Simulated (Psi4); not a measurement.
Br$_{4}$Sn (SMILES [Br][Sn]([Br])([Br])[Br]), singlet, geometry from GFN2-xTB (such geometries of metal compounds can be far from the true shape) (all electrons, no relativity); R2SCAN/STO-3G (Psi4).

A correct input:

Input for Psi4:
```
memory 2 GB

molecule mol {
0 1
Br   -0.911861    2.255196   -0.770926
Sn   -0.000000    0.000000    0.000000
Br   -1.756461   -1.808170   -0.396347
Br    0.557732    0.113383    2.487530
Br    2.110590   -0.560409   -1.320257
}

set {
  basis sto-3g
  reference rks
  scf_type pk
}

energy('r2scan')
print_variables()
```

It converges to -16150.12616 Eh.

Edit:
```diff
+symmetry d2h
 }
```

Predict the outcome of the edited job.

A point group was forced that the molecule lacks. The program stops before any SCF cycle: `Fatal Error: User specified point group (D2h) is not a subgroup of the highest`.

Edit:
```diff
 set {
-  basis sto-3g
+  basis 6-311g**
   reference rks
```

What happens when this is run?

6-311G** has no functions for one of the elements. The program stops before any SCF cycle: `psi4.driver.qcdb.exceptions.BasisSetNotFound: BasisSet::construct: Unable to find a basis set for atom 2 for key BASIS among:`.

Edit:
```diff
 0 1
-Br   -0.911861    2.255196   -0.770926
-Sn   -0.000000    0.000000    0.000000
-Br   -1.756461   -1.808170   -0.396347
-Br    0.557732    0.113383    2.487530
-Br    2.110590   -0.560409   -1.320257
+Br   -0.91186099    2.25519566   -0.77092607
+Sn   -0.00000000    0.00000000    0.00000000
+Br   -0.79040746   -0.81367652   -0.17835601
+Br    0.55773232    0.11338300    2.48752968
+Br    2.11058968   -0.56040861   -1.32025692
 }
```

What does the program do after this edit?

Atom 3 was placed far too close to atom 2. The run ends without an error, but with the wrong result: -16145.92210 Eh against -16150.12616 Eh for the correct input (4.20 Eh). Signs: nuclear repulsion 2983.58 Eh in place of 2384.99 Eh.

Edit:
```diff
 0 1
-Br   -0.911861    2.255196   -0.770926
-Sn   -0.000000    0.000000    0.000000
-Br   -1.756461   -1.808170   -0.396347
-Br    0.557732    0.113383    2.487530
-Br    2.110590   -0.560409   -1.320257
+Br   -0.91186099    2.25519566   -0.77092607
+Sn   -0.00000000    0.00000000    0.00000000
+Br   -1.75646102   -1.80817005   -0.39634669
+Br    0.55773232    0.11338300    2.48752968
+Br    2.11058968   -0.56040861
 }
```

Predict the outcome of the edited job.

The z coordinate of atom 5 was lost. The program stops before any SCF cycle: `qcelemental.exceptions.MoleculeFormatError: Unprocessable Molecule remnants under [psi4, xyz, xyz+, psi4+]:`.
